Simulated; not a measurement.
Isolated molecules relaxed with PBE0-D4/def2-TZVP; ΔE leaves out vibrations. CCSD(T)/CBS adds triple-zeta CCSD(T) − MP2 to the extrapolated MP2 energy (def2 sets, frozen cores). DFT in def2-TZVPP. def2 core potentials past Kr. For Te outer-core shells are correlated without core-valence functions, which leaves a few kJ/mol of doubt a bond. Each species was taken in one conformer, which may not be the lowest.

Consider the substitution at a C–Te bond: `CC(=O)[Te][SiH3]` + `CCC(C)(C)O` → `CCC(C)(C)OC(C)=O` + `[SiH3][TeH]`.

```tsv
level	ΔE (kcal/mol)
r2SCAN-D4	-9.1
PBE0-D4	-9.7
ωB97X-V	-13.1
PBE	-6.6
CCSD/def2-TZVPP	-11.8
MP2/def2-QZVPP	-7.6
SCS-MP2/def2-QZVPP	-8.5
HF/CBS(def2)	-16.5
```

(1) What does CCSD(T)/CBS give? (Estimate.)

Largest T1 diagnostic among the species: 0.015.

Results:

(1) Computed: -8.6 kcal/mol. The listed levels differ from it by -0.5, -1.1, -4.5, 2.0, -3.2, 1.0, 0.1, -7.9 kcal/mol.

In def2-TZVPP, CCSD(T) changes the Hartree–Fock value by +6.2 kcal/mol (the triples alone add +1.2 kcal/mol) and MP2 changes it by +7.9 kcal/mol. From PBE to PBE0 (25 % exact exchange), in def2-TZVPP and without D4, ΔE moves by −3.1 kcal/mol.

CCSD(T)/CBS has its own doubt, a few kJ/mol and more with outer-core shells, so smaller differences from it don't rank the levels.

Wall-clock times of runs on species here (6 to 23 atoms): PBE0-D4/def2-TZVPP single point (4 runs), 1.9 to 23 s each on 2 to 5 threads, plus one NVIDIA H100 GPU for 2 of the runs; PBE0-D4/def2-TZVP vibrational analysis, 53 s on 2 threads. They ran on AMD EPYC 7R13 or Arm Neoverse V2 (where recorded). Some hosts and some GPUs were shared, so the times are rough. The program was a development build.
